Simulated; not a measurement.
Reactions of CH7BSSi, SMILES `C[SiH2]BS`.

Gas-phase electronic energies from the program, PBE0-D4/def2-TZVP geometries. CBS: MP2 limit from def2 TZ/QZ plus the TZ coupled-cluster correction, frozen cores. This one scheme is used for every species. No spin–orbit coupling; open shells (•) take unrestricted orbitals. Elements past krypton have def2 core potentials. For Sn outer-core shells are correlated without core-valence functions, which leaves a few kJ/mol of doubt a bond. Each species was taken in one conformer, which may not be the lowest.

Order these by ΔE at CCSD(T)/CBS, lowest first. (An estimate is asked.)
A. `C[SiH2]BS` + `N[SiH](O)F` → `O[SiH](F)NBS` + `C[SiH3]`
B. `C[SiH2]BS` + `O[SiH3]` → `[SiH3]OBS` + `C[SiH3]`
C. `C[SiH2]BS` + H₂O → `C[SiH2]BO` + H₂S
D. `C[SiH2]BS` → `BS[SiH2]C`
E. `C[SiH2]BS` → `[BH]S`• + `C[SiH2]`•
F. `C[SiH2]BS` + `CSS` → `C[SiH2]SSC` + `BS`
G. `C[SiH2]BS` → `BC[SiH2]S`
H. `C[SiH2]BS` + `[F][Sn]([SH])([SH])[SH]` → `C[SiH2]B(F)S` + `[SH][SnH]([SH])[SH]`

B (-128.3 kJ/mol), A (-116.7 kJ/mol), F (-79.1 kJ/mol), D (-66.9 kJ/mol), H (-54.5 kJ/mol), C (-26.7 kJ/mol), G (+9.4 kJ/mol), E (+383.0 kJ/mol).

Largest T1 diagnostic: 0.018, for `[BH]S`•.

Wall times of runs on species here: PBE0-D4/def2-TZVP vibrational analysis (19 runs), 0.8 s to 3.4 min each. They ran on 2 to 4 threads of various AMD EPYC, Arm Neoverse and Intel Xeon processors (where recorded), plus one NVIDIA H100 GPU for one of the runs. Some shared hosts and GPUs; development build.
